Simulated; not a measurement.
Ideal-gas functions of BFH$_{3}$ISi (`B[SiH](F)I`) at 400 K and 1 bar, from a frequency run at PBE0-D4/def2-TZVP.

Molar mass 187.82 g/mol, point group C1 (symmetry number 1), electronic degeneracy 1, moments of inertia 78.958, 308.245, 355.793 u Å². Harmonic wavenumbers (cm⁻¹, unscaled): 142, 169, 221, 314, 569, 594, 644, 688, 837, 864, 932, 1114, 2261, 2602, 2707.

Use S(trans) = R[1.5 ln M + 2.5 ln T − 1.1517]; rotational temperatures θ = 24.2544 K / I; S(rot) = R[ln(√π/σ · √(T³/θAθBθC)) + 1.5]; for each mode x = 1.438777 ν̃/T, S = R[x/(eˣ − 1) − ln(1 − e⁻ˣ)] and H = RT x/(eˣ − 1); 1 cm⁻¹ = 0.0119627 kJ/mol; R = 8.31446 J/(mol·K).

Problem. By hand: the entropy, in J/(mol·K).

Solution. Translation 180.3. Rotation: θ = 0.3072, 0.0787, 0.0682 K, giving 118.6. Vibration, mode by mode: 13.99, 12.58, 10.44, 7.73, 3.67, 3.42, 2.97, 2.62, 1.72, 1.59, 1.31, 0.77, 0.02, 0.01, 0.01, in all 62.8. Electronic 0.0. Sum 361.7 J/(mol·K).

Problem. By hand: H − E and G − E in kJ/mol, counted from the electronic energy.

Solution. Zero-point energy ½ × 14658 × 0.0119627 = 87.7; thermal vibration 14.2; translation, rotation and pV give 4 RT = 13.3. H − E = 115.2 kJ/mol, and G − E = 115.2 − 400 × 361.7/1000 = -29.5 kJ/mol.

Vibration gives 17 % of the entropy, 14.0 J/(mol·K) of it from the mode under 150 cm⁻¹: soft modes count most, and the harmonic formula is weakest for them. The sum counts one conformer and one mirror image; others add a mixing term.

Wall-clock times of runs on this molecule (7 atoms): PBE0-D4/def2-TZVP relaxation, 45 s; PBE0-D4/def2-TZVP vibrational analysis, 2.3 min. They ran on 2 threads of Arm Neoverse V1. The hosts were shared, so the times are rough. The program was a development build.
